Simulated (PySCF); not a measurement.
## Two-component Hartree-Fock for Es⁹⁵⁺ (einsteinium, charge +95)

Start: [He] 2s2. Calculated with PySCF 2.14 in an uncontracted even-tempered set (16 s from 100 bohr⁻², ratio 2.4; 14 p from 140 bohr⁻², ratio 2.4; 5 d from 420 bohr⁻², ratio 2.6; 4 f from 630 bohr⁻², ratio 2.6): generalised Hartree-Fock with the X2C-1e Hamiltonian and a Gaussian nucleus; one run each with spin-orbit coupling (SO) switched off, then screened by Boettger's factors.

| spinor shell | electrons | ε, spin-free (eV) | ε, screened SO (eV) | weight of nominal j (screened SO) | rms radius, screened SO (bohr) |
| --- | --- | --- | --- | --- | --- |
| 1s1/2 | 2 | -153424.2 | -153424.2 | 1.000 | 0.0135 |
| 2s1/2 | 2 | -39010.2 | -39010.2 | 1.000 | 0.0532 |

| quantity | spin-free | screened SO |
| --- | --- | --- |
| E (hartree) | -14357.02587 | -14357.02587 |
| M_J | 0 | 0 |
| ⟨J²⟩ | 0.000 | 0.000 |
| ⟨L²⟩ | 0.000 | 0.000 |
| ⟨S²⟩ | 0.000 | 0.000 |

Breit and QED terms are absent; they matter most for the inner s and p1/2 levels.

Densities and radii are taken from the X2C orbitals without a picture-change correction, which distorts them close to the nucleus.

Without spin-orbit coupling the j labels of p, d and f shells carry no meaning; the spin-free column gives the mean over the occupied spinors of each nl shell.
